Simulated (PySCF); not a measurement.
# Dipole response of Bk⁶⁶⁺ (berkelium, charge +66)

[Ar] 3d10 4s2 4p1, 2P determinant. Calculation: PySCF 2.14, in an even-tempered Gaussian basis (17 s from 11 bohr⁻², ratio 2.5; 14 p from 14 bohr⁻², ratio 2.5; 7 d from 25 bohr⁻², ratio 2.5; 4 f from 65 bohr⁻², ratio 2.7; 4 g from 97 bohr⁻², ratio 2.7); scalar relativity by spin-free X2C-1e. Coupled (time-dependent) response in atomic units; α is the mean over directions.

```tsv
method	mean α (bohr³)	α xx, yy, zz	C₆ (like pair)	S(−4)
UHF	0.006264	0.006890, 0.005010, 0.006890	0.0006438	1.773e-05
PBE0	0.006155	0.006754, 0.004958, 0.006754	0.0006290	1.712e-05
```

S(−4) is the Cauchy moment in α(ω) = α(0) + S(−4) ω² + …

Spin-orbit coupling is absent.

α(iu) at PBE0:

| u (hartree) | α(iu) (bohr³) |
| --- | --- |
| 0 | 0.006155 |
| 2.00 | 0.006088 |
| 4.00 | 0.005894 |
| 8.00 | 0.005240 |
| 12.0 | 0.004447 |
| 16.0 | 0.003704 |
| 20.0 | 0.003085 |
| 30.0 | 0.002059 |
| 40.0 | 0.001510 |
| 60.0 | 0.0009946 |
| 100 | 0.0006220 |

A single London oscillator, α(iu) = α/(1 + u²/ω²), gives C₆ = (3/4) ω α². Matching the computed C₆ needs ω = 4 × 0.0006290 / (3 × 0.006155²) = 22.1 hartree.

For an ion, C₆ is the dispersion term alone; charge-induced terms of lower order in 1/R come first.

The components differ because the open shell of this determinant is not spherical; for a pure term their mean is the scalar polarisability.

Spin-orbit coupling, absent here, splits the open shell strongly.
